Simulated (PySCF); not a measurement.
A geometry optimisation on `F[c-]12->[Hf+]345([Cl])([Cl])([Cl])<-[cH]([cH]->3[cH]->41)[cH]->52` (Hf(C5H4F)Cl3).

Computed with PBE0-D3(BJ)/def2-SVP geometry optimisation, gas phase, def2 core potentials past Kr (PySCF 2.14.0). Start geometry: GFN2-xTB. The input is one job of a driver script: a line of settings, then coordinates in Å.

Input:
```
{"job": {"xc": "PBE0", "basis": "def2-SVP", "d3": "d3bj", "grid": 1, "maxiter": 30, "shake": 0.03, "kind": "geom"}, "charge": 0, "multiplicity": 1}
Hf     0.064700    -0.092370    -1.295820
C      0.434910    -1.066310     0.783880
F      0.920660    -2.300490     0.649440
C      1.301360     0.147930     0.785720
C      0.250170     1.183700     0.796810
C     -1.053160     0.664190     0.826750
C     -0.900990    -0.771950     0.798230
H      2.320630     0.230430     0.887990
H      0.493550     2.262840     1.034650
H     -1.967580     1.192550     1.011800
H     -1.751150    -1.497980     0.935190
Cl     1.989950    -0.043380    -2.388930
Cl    -1.057540     1.749470    -2.412580
Cl    -1.064960    -1.702460    -2.369890
```

Output:
```
step   0  E = -1720.20841918  max force = 0.135459
step   1  E = -1720.24563373  max force = 0.026200
step   2  E = -1720.25078671  max force = 0.012080
step   3  E = -1720.25465424  max force = 0.007932
step   4  E = -1720.25625936  max force = 0.006934
step   5  E = -1720.25656143  max force = 0.003762
step   6  E = -1720.25672436  max force = 0.001865
step   7  E = -1720.25676851  max force = 0.001935
step   8  E = -1720.25679656  max force = 0.001296
step   9  E = -1720.25679978  max force = 0.000703
step  10  E = -1720.25681252  max force = 0.000534
step  11  E = -1720.25682482  max force = 0.000359
optimisation converged
```

Energies in Eh; «max force» is the largest Cartesian gradient component in Eh/bohr.

Problem. Give the first gradient maximum in eV/Å.

Solution. With 1 Eh/bohr = 51.422 eV/Å, 6.966 eV/Å.

Problem. How much energy does the optimisation release, in eV?

Solution. E(step 0) − E(last step) = 0.048406 Eh, which is 1.317 eV.

In short: final energy -1720.25682 Eh after 11 steps; dipole 4.05 D.

Hardware: Arm Neoverse V2, one thread, no GPU, shared host with 96 logical CPUs at a one-minute load of 62. Cost: 6.1 min wall, 0.89 GiB resident at most.
Labels such as C1 count atoms from 1, the log's own numbers from 0.
